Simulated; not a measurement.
Consider the ligand exchange at a B–C bond: `BC#CN` + `OC[AsH2]` → `B[AsH]CO` + `C#CN`.

Gas-phase electronic energies from the program, PBE0-D4/def2-TZVP geometries. CBS: MP2 limit from def2 TZ/QZ plus the TZ coupled-cluster correction, frozen cores. This one scheme is used for every species. Functionals use def2-TZVPP. B3LYP here is the variant with VWN-RPA as its local correlation; programs differ in this. For As outer-core shells are correlated without core-valence functions, which leaves a few kJ/mol of doubt a bond. Scalar relativity is left out up to krypton. Each species was taken in one conformer, which may not be the lowest.

CCSD(T)/CBS gives +55.5 kJ/mol.

Question: Another level gave +84.6 kJ/mol. Which?
A. B2PLYP/def2-TZVPP
B. ωB97X-V/def2-TZVPP
C. B97M-V/def2-TZVPP
D. B3LYP-D4/def2-TZVPP

Answer: C. B97M-V 84.6, B2PLYP 71.6, ωB97X-V 64.6, B3LYP-D4 79.8 kJ/mol.

Largest T1 diagnostic among the species: 0.015.

At CCSD(T), def2-SVP lies +11.6 kJ/mol from the extrapolated value and def2-TZVPP +1.3 kJ/mol. The D4 term adds −3.4 kJ/mol with B3LYP and −1.8 kJ/mol with PBE0; it sums over pairs of atoms, weighted by their polarisabilities, and B3LYP, whose exchange is more repulsive, gets the larger term. Leaving LDA and LC-ωPBE aside and taking each functional with its dispersion term where it has one, the values, not all of them listed here, spread over 23.0 kJ/mol, from PBE-QIDH to BLYP-D4.

CCSD(T)/CBS has its own doubt, a few kJ/mol and more with outer-core shells, so smaller differences from it don't rank the levels.

Wall times of runs on species here (6 to 10 atoms): BLYP-D4/def2-TZVPP single point (4 runs), 0.5 to 2 s each; CCSD(T)/def2-SVP single point (4 runs), 0.4 to 5.5 s each; B97M-V/def2-TZVPP single point (4 runs), 1.4 to 9.5 s each; PBE0-D4/def2-TZVP vibrational analysis (4 runs), 15 s to 1.9 min each. They ran on 2 to 4 threads of Arm Neoverse V1 or Arm Neoverse V2 (where recorded). Some hosts were shared, so the times are rough. The program was a development build.
